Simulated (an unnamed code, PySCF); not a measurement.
Ga(H)2(F)(MeCN) (C2H5FGaN), SMILES CC#N.[F][GaH2] (of its parts, which are bonded in the computed structure), neutral, multiplicity 1. Atoms are numbered in the order given.

```xyz
10

Ga    -0.9440     0.0817    -1.0157
H     -0.9156    -1.3410    -1.6744
H     -2.1734     0.7781    -0.3359
F      0.2196     1.2249    -1.7323
C      1.9590    -0.5672     2.7141
C      1.0190    -0.4177     1.6073
N      0.2828    -0.2960     0.7322
H      1.9405     0.3392     3.3357
H      2.9722    -0.7153     2.3143
H      1.6754    -1.4363     3.3245
```
Charge 0, spin multiplicity 1.

Geometry optimised at ωB97X-D3(BJ)/def2-SVP. The structure was generated by enumeration; whether it is a known compound was not checked.

Two levels are set side by side: PBE-D3(BJ)/def2-SVP (unnamed code) and ωB97X-D3(BJ)/def2-SVP (PySCF). Each level has its own optimised geometry; the coordinates shown are those of the second. Differences are taken from unrounded values.

| quantity | ωB97X-D3(BJ) | PBE-D3(BJ) | PBE-D3(BJ) minus ωB97X-D3(BJ) |
|---|---|---|---|
| mean bond length (Å) | 1.444 | 1.452 | 0.008 |
| bond Ga1–F4 (Å) | 1.782 | 1.796 | 0.015 |
| bond Ga1–N7 (Å) | 2.169 | 2.170 | 0.001 |
| bond C5–C6 (Å) | 1.460 | 1.450 | -0.009 |
| bond C6–N7 (Å) | 1.150 | 1.165 | 0.015 |
| bond Ga1–H2 (Å) | 1.568 | 1.580 | 0.012 |
| bond Ga1–H3 (Å) | 1.568 | 1.580 | 0.012 |
| bond C5–H8 (Å) | 1.099 | 1.108 | 0.009 |
| bond C5–H9 (Å) | 1.099 | 1.108 | 0.009 |
| bond C5–H10 (Å) | 1.099 | 1.108 | 0.009 |

GGA bonds tend to be longer and softer than those of functionals with exact exchange. Differences between two approximate levels are no errors against the true value.
